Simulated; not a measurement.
Input:

Input:
```yaml
crystal:
  periodic: [false, false, false]
  atoms:
    - {symbol: Cu, position_ang: [-0.00000000, -0.00000000, -0.77981385]}
    - {symbol: Cl, position_ang: [0.00000000, 0.00000000, 1.33027069]}
basis:
  gaussian:
    orbitals: def2-SVP
total_charge: 1
magnetization: {spin_polarized: true, initial_magnetization: 1}
correlation: {method: ccsd_t, electrons: outside_noble_gas}
```

### Question
What final total energy does it print?

### Answer
-2098.18280 Eh (CCSD(T)/def2-SVP). The basis has 49 functions.

The spin state was set by rule; other spins were not relaxed.
